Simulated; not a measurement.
Reactions of CH7BSi (`BC[SiH3]`).

Isolated molecules relaxed with PBE0-D4/def2-TZVP; ΔE leaves out vibrations. CCSD(T)/CBS is the MP2 limit (def2-TZVPP, def2-QZVPP) plus CCSD(T) − MP2 in def2-TZVPP, frozen cores. This one scheme is used for every species. DFT in def2-TZVPP. Each species was taken in one conformer, which may not be the lowest.

| reaction | r2SCAN-D4 (eV) | ωB97M-V (eV) |
| --- | --- | --- |
| `BC[SiH3]` + `BC(F)[SiH3]` → `FC([SiH3])B[SiH3]` + `BC` | 0.22 | 0.29 |
| `BC[SiH3]` + `OBF` → `FBOC[SiH3]` + BH₃ | 1.48 | 1.43 |
| `BC[SiH3]` + `OBCl` → `BC[SiH2]BO` + HCl | 1.27 | 1.29 |
| `BC[SiH3]` + acetylene → `BCC#C` + SiH₄ | 0.35 | 0.37 |
| `BC[SiH3]` + `CO[SiH2]S` → `[SiH3]CBS` + `CO[SiH3]` | -0.35 | -0.31 |

Q: Give the CCSD(T)/CBS values in the same order. (Best estimate.)

A: the program gave: 0.28, 1.43, 1.25, 0.39, -0.32 eV.

Largest T1 diagnostic: 0.014, for `FC([SiH3])B[SiH3]`.

Wall-clock times of runs on species here: PBE0-D4/def2-TZVP vibrational analysis (13 runs), 1.5 s to 3.5 min each. They ran on 2 threads of various AMD EPYC, Arm Neoverse and Intel Xeon processors (where recorded), plus one NVIDIA H100 GPU for one of the runs. Some shared hosts and GPUs; development build.
